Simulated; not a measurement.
Results of a calculation; reference values are marked as such.
Es III, 97 electrons, occupied as [Hg] 5f11 6p5 6d1 (not the ground configuration). Code: a radial shooting solver on a logarithmic mesh with Libxc functionals. Model: scalar-relativistic Kohn-Sham, PBEsol, spin-polarised, spherical densities, finite nucleus; open shells are filled with parallel spins first (spin-orbit coupling, left out, can overturn this in heavy ions); Fermi nuclear charge, rms radius 5.85 fm (estimated from 0.836 A^(1/3) + 0.57 fm).

Local quantities along the radius. ELF = 1/(1 + alpha^2) is the electron localisation function; alpha = (tau - tau_W)/tau_unif compares the Pauli kinetic energy density with that of the uniform gas (summed over spins); r v_xc is r times the local exchange-correlation potential of spin up (hartree bohr). tau is taken from the large components.

| r (bohr) | ELF | alpha | r v_xc |
|---|---|---|---|
| 0.0009396 | 1.000 | 0.01922 | -0.1582 |
| 0.001103 | 1.000 | 0.02108 | -0.1723 |
| 0.001284 | 0.999 | 0.02325 | -0.1876 |
| 0.001494 | 0.999 | 0.02592 | -0.2046 |
| 0.001754 | 0.999 | 0.02948 | -0.2245 |
| 0.002041 | 0.999 | 0.03381 | -0.2451 |
| 0.002377 | 0.998 | 0.03942 | -0.2675 |
| 0.002789 | 0.998 | 0.04729 | -0.2926 |
| 0.003247 | 0.997 | 0.05745 | -0.3177 |
| 0.00381 | 0.995 | 0.07237 | -0.3451 |
| 0.004436 | 0.991 | 0.09265 | -0.3713 |
| 0.005164 | 0.985 | 0.1221 | -0.3972 |
| 0.00606 | 0.972 | 0.1691 | -0.4232 |
| 0.007055 | 0.946 | 0.2379 | -0.4458 |
| 0.008213 | 0.894 | 0.3442 | -0.4656 |
| 0.009638 | 0.789 | 0.5173 | -0.4828 |
| 0.01122 | 0.636 | 0.7568 | -0.4962 |
| 0.01306 | 0.473 | 1.055 | -0.5084 |
| 0.01533 | 0.361 | 1.331 | -0.5248 |
| 0.01784 | 0.337 | 1.402 | -0.5527 |
| 0.02077 | 0.395 | 1.238 | -0.6011 |
| 0.02438 | 0.524 | 0.9533 | -0.6712 |
| 0.02838 | 0.653 | 0.7291 | -0.7432 |
| 0.03304 | 0.732 | 0.6051 | -0.8082 |
| 0.03877 | 0.742 | 0.5891 | -0.8592 |
| 0.04514 | 0.672 | 0.6979 | -0.8859 |
| 0.05255 | 0.524 | 0.9534 | -0.8933 |
| 0.06166 | 0.377 | 1.286 | -0.8993 |
| 0.07178 | 0.361 | 1.331 | -0.9421 |
| 0.08424 | 0.489 | 1.023 | -1.046 |
| 0.09807 | 0.641 | 0.7480 | -1.154 |
| 0.1142 | 0.701 | 0.6526 | -1.224 |
| 0.134 | 0.621 | 0.7819 | -1.231 |
| 0.156 | 0.422 | 1.170 | -1.191 |
| 0.1816 | 0.318 | 1.463 | -1.185 |
| 0.2131 | 0.448 | 1.109 | -1.310 |
| 0.2481 | 0.645 | 0.7424 | -1.443 |
| 0.2888 | 0.714 | 0.6333 | -1.509 |
| 0.3389 | 0.629 | 0.7679 | -1.457 |
| 0.3945 | 0.412 | 1.194 | -1.329 |
| 0.4593 | 0.294 | 1.551 | -1.245 |
| 0.539 | 0.440 | 1.127 | -1.330 |
| 0.6275 | 0.618 | 0.7865 | -1.422 |
| 0.7305 | 0.628 | 0.7701 | -1.452 |
| 0.8572 | 0.531 | 0.9389 | -1.415 |
| 0.9979 | 0.448 | 1.111 | -1.363 |
| 1.162 | 0.438 | 1.133 | -1.325 |
| 1.363 | 0.480 | 1.041 | -1.290 |
| 1.587 | 0.497 | 1.007 | -1.231 |
| 1.863 | 0.439 | 1.130 | -1.130 |
| 2.168 | 0.315 | 1.476 | -0.9994 |
| 2.524 | 0.175 | 2.172 | -0.8457 |
| 2.962 | 0.077 | 3.459 | -0.6814 |
| 3.448 | 0.034 | 5.291 | -0.5463 |
| 4.015 | 0.016 | 7.851 | -0.4458 |
| 4.711 | 0.006 | 12.37 | -0.3846 |
| 5.484 | 0.002 | 21.73 | -0.3361 |
| 6.385 | 0.000 | 46.38 | -0.2556 |
| 7.493 | 0.000 | 132.4 | -0.1575 |

On this mesh the ELF has minima near r = 0.018, 0.072, 0.18, 0.46, 1.2 bohr, which separate the shells, and maxima near 0.039 (0.74), 0.11 (0.70), 0.29 (0.71), 0.73 (0.63), 1.6 (0.50).

Run time: the calculation behind this needed 0.48 s of wall time on one thread of Arm Neoverse N1. The host was shared with other jobs.
